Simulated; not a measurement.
Total energies of W(CNMe)(CO)5 (C₇H₃NO₅W) from the program at r2SCAN-D4/def2-TZVP, gas phase (1 Eh = 27.2114 eV = 2625.5 kJ/mol). The reference geometry is relaxed at r2SCAN-D4/def2-SVP.

```tsv
state	geometry	energy (Eh)
charge 0 singlet	reference	-766.63450
charge 1 doublet	reference	-766.34275
charge -1 doublet	reference	-766.63998
charge 0 triplet	relaxed at r2SCAN-D4/def2-SVP	-766.52946
```

In the def2 sets W takes a core potential; there is no spin–orbit coupling.

Problem. Work out the vertical ionisation energy to the doublet.

Solution. E(charge 1 doublet) − E(charge 0 singlet) = -766.34275 − (-766.63450) = 0.29175 Eh = 7.94 eV. For comparison, −ε of the highest occupied level is 5.76 eV at this level, 2.18 eV less.

Problem. Work out the vertical electron affinity, to the doublet.

Solution. E(charge 0 singlet) − E(charge -1 doublet) = -766.63450 − (-766.63998) = 0.00548 Eh = 0.15 eV. The basis lacks diffuse functions, which makes affinities too small.

Problem. Give the fundamental gap IE − EA, the Mulliken electronegativity (IE + EA)/2 and the hardness (IE − EA)/2.

Solution. From the values in Eh: IE − EA = 0.29175 − 0.00548 = 0.28627 Eh = 7.79 eV; (IE + EA)/2 = 4.04 eV; (IE − EA)/2 = 3.89 eV. The HOMO–LUMO gap of the same run is 3.49 eV, 4.30 eV smaller than the fundamental gap.

Problem. Which of the charge 0 states is lowest, and how far above it are the others?

Solution. The singlet. triplet: -766.52946 − (-766.63450) = 0.10504 Eh = 275.8 kJ/mol. A quintet, which d6 allows, wasn't run and may lie lower.

At r2SCAN-D4/def2-TZVP the highest occupied level of the charge -1 doublet lies above zero (up to 2.00 eV). By energy differences its removal costs 0.15 eV (vertical, to the charge 0 singlet, at r2SCAN-D4/def2-TZVP); self-interaction error and the lack of diffuse functions both raise the level.

Run times: 4 timed runs behind this (r2SCAN-D4/def2-TZVP single point; inputs of 17 atoms) took 23 s to 3.1 min of wall time each, on 4 threads of Arm Neoverse V2. Launch command: `dft run in.yaml --threads 4 --pin off --events-out ev --progress --plain --max-ram 6963MiB`. The hosts were shared, so the times are rough. The program was a development build.
